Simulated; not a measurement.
```yaml
crystal:
  periodic: [false, false, false]
  atoms:
    - {symbol: C, position_ang: [-0.799053, 0.338840, -1.728375]}
    - {symbol: Si, position_ang: [0.079217, -0.069197, -0.121096]}
    - {symbol: C, position_ang: [1.830651, 0.603387, -0.159182]}
    - {symbol: C, position_ang: [0.111777, -1.927515, 0.137496]}
    - {symbol: Ge, position_ang: [-1.101752, 0.945131, 1.687823]}
    - {symbol: H, position_ang: [-0.837687, 1.417889, -1.896062]}
    - {symbol: H, position_ang: [-0.275588, -0.114773, -2.575373]}
    - {symbol: H, position_ang: [-1.824698, -0.038008, -1.726361]}
    - {symbol: H, position_ang: [2.359472, 0.384306, 0.771581]}
    - {symbol: H, position_ang: [1.836044, 1.686707, -0.301887]}
    - {symbol: H, position_ang: [2.395256, 0.152904, -0.981046]}
    - {symbol: H, position_ang: [-0.899229, -2.340730, 0.170508]}
    - {symbol: H, position_ang: [0.649106, -2.417656, -0.679950]}
    - {symbol: H, position_ang: [0.612413, -2.188713, 1.072966]}
    - {symbol: Xx, position_ang: [-1.172853, 2.478858, 1.538438]}
    - {symbol: H, position_ang: [-2.553754, 0.433481, 1.785569]}
    - {symbol: H, position_ang: [-0.428524, 0.654587, 3.045054]}
basis:
  gaussian: {orbitals: cc-pVDZ}
hamiltonian: {xc: {name: PBEsol}, dispersion: d3bj}
output: {forces: true}
```

```sh
$ dft run in.yaml --threads 4 --pin off --events-out ev --progress --plain --max-ram 11315MiB
```

Problem. How does the program answer? (Best estimate.)

Solution. Computed: The program refused the input.
```
Error: YAML parse error: error: line 18 column 16: `Xx` is not an element symbol (H … Og, case-exact)
16 |     - {symbol: H, position_ang: [0.649106, -2.417656, -0.679950]}
17 |     - {symbol: H, position_ang: [0.612413, -2.188713, 1.072966]}
18 |     - {symbol: Xx, position_ang: [-1.172853, 2.478858, 1.538438]}
19 |     - {symbol: H, position_ang: [-2.553754, 0.433481, 1.785569]}
20 |     - {symbol: H, position_ang: [-0.428524, 0.654587, 3.045054]}
```
